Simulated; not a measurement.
Fractional charge and spin in the 6p shell of mendelevium: the spin-up occupation runs from 2 to 3 and the spin-down occupation from 2 to 3; the fullest corner is Md2+, [Hg] 5f(up 6.5, down 6.5) 6p(up 3, down 3). Calculated with a radial shooting solver on a logarithmic mesh with Libxc functionals: scalar-relativistic Kohn-Sham, r2SCAN, spin-polarised, spherical densities, finite nucleus; meta-GGA in the generalised Kohn-Sham scheme; Fermi nuclear charge, rms radius of each element as measured or else 0.836 A^(1/3) + 0.57 fm. Energy (eV) minus the two flat planes that join the four corners (they meet along the diagonal where the two added fractions sum to one electron); zero is where a piecewise linear energy would lie.

\begin{tabular}{lrrrrr}
down \ up & 2 & 2.25 & 2.5 & 2.75 & 3 \\ \hline
2 & 0.000 & -1.198 & -1.595 & -1.194 & 0.000 \\
2.25 & -1.198 & -1.513 & -1.035 & 0.231 & -1.137 \\
2.5 & -1.595 & -1.035 & 0.308 & -0.988 & -1.512 \\
2.75 & -1.194 & 0.231 & -0.988 & -1.440 & -1.131 \\
3 & 0.000 & -1.137 & -1.512 & -1.131 & 0.000 \\
\end{tabular}

Corners above the fullest one (they belong to Md3+ and the next ion): (up 3, down 2) 46.919 eV, (up 2, down 3) 46.919 eV, (up 2, down 2) 107.51 eV. With half an added electron in each spin the energy lies 0.308 eV from the planes, and with half an added electron in spin up alone -1.595 eV. The planes are only a guide here: the flat-plane condition holds for ground states with one frontier orbital, while this shell lies below other occupied shells, so the corners above the fullest one are inner-hole states and not the ground states of those ions.

Run times: 15 timed runs behind this took 0.4 to 0.42 s of wall time each (median 0.42 s), on one thread (processor not recorded).
